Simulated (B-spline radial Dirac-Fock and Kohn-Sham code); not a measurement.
**Auger decay of the 2s hole in Fr⁺**

System: Fr⁺ in the configuration [Xe] 4f14 5d10 6s2 6p6, inside a Watson sphere of charge -1 and radius 1.6 Å (a model of the Madelung potential; inside it an electron's potential energy is raised by 9.0 eV).

Input of the calculation (task.json; shells as n, l, electrons):

```json
{"items": [{
  "Z": 87,
  "q": 1,
  "cfg": [[1, 0, 2], [2, 0, 2], [2, 1, 6], [3, 0, 2], [3, 1, 6], [3, 2, 10], [4, 0, 2], [4, 1, 6], [4, 2, 10], [4, 3, 14], [5, 0, 2], [5, 1, 6], [5, 2, 10], [6, 0, 2], [6, 1, 6]],
  "A": 223,
  "rrms": 5.6951,
  "watson": [-1, 1.6],
  "do": ["binding", "quiet", "decay"],
  "holes": ["K", "L1", "L2", "L3", "M1", "M2", "M3", "M4", "M5", "N1", "N2", "N3", "N4", "N5", "N6", "N7"]
}]}
```

Command: `python xray_run.py task.json out`

The computed values come from a B-spline atomic structure program: a relativistic independent-particle model: LDA orbitals of the hole state, radiative multipoles to third order, Auger rates from the Coulomb interaction with a continuum orbital, Dirac-Fock energies. Kinetic energies are configuration averages from the vacuum level; the two-hole energies are estimated from single-hole states.

| transition | kinetic energy (eV) | width (meV) | share (%) |
| --- | --- | --- | --- |
| L1-L2N4 | 87.03 | 77.4 | 0.6 |
| L1-L2N5 | 118.7 | 94.6 | 0.7 |
| L1-L3M4 | 353.2 | 3440 | 25.7 |
| L1-L2N6 | 438.9 | 203 | 1.5 |
| L1-L2N7 | 446.8 | 271 | 2.0 |
| L1-L2O1 | 474.2 | 71.7 | 0.5 |
| L1-L3M5 | 498.1 | 4320 | 32.3 |
| L1-L3N1 | 2405.2 | 252 | 1.9 |
| L1-L3N2 | 2550.8 | 102 | 0.8 |
| L1-L3N3 | 2724.6 | 131 | 1.0 |
| L1-L3N4 | 2961.3 | 475 | 3.6 |
| L1-L3N5 | 2995.0 | 570 | 4.3 |
| L1-L3N6 | 3313.6 | 350 | 2.6 |
| L1-L3N7 | 3321.7 | 427 | 3.2 |
| L1-L3O4 | 3530.5 | 76.2 | 0.6 |
| L1-L3O5 | 3536.2 | 89.6 | 0.7 |
| L1-M1M1 | 9241.2 | 73.3 | 0.5 |
| L1-M1M2 | 9586.8 | 153 | 1.1 |
| L1-M1M3 | 10250.7 | 234 | 1.7 |
| L1-M1M4 | 10766.3 | 177 | 1.3 |
| L1-M1M5 | 10903.1 | 219 | 1.6 |
| L1-M2M5 | 11229.4 | 83.6 | 0.6 |
| L1-M4M5 | 12415.2 | 304 | 2.3 |
| L1-M5M5 | 12553.7 | 79.8 | 0.6 |

Coster-Kronig rates are the weakest part of this model and often come out 1.5 to 2.5 times too large. The listed channels hold 92 % of the non-radiative rate. Summed by principal shells, of 13.4 eV in all: LLM 58.0 %, LLN 22.1 %, LMM 10.3 %, LMN 4.3 %, LLO 3.5 %, LMO 0.8 %.
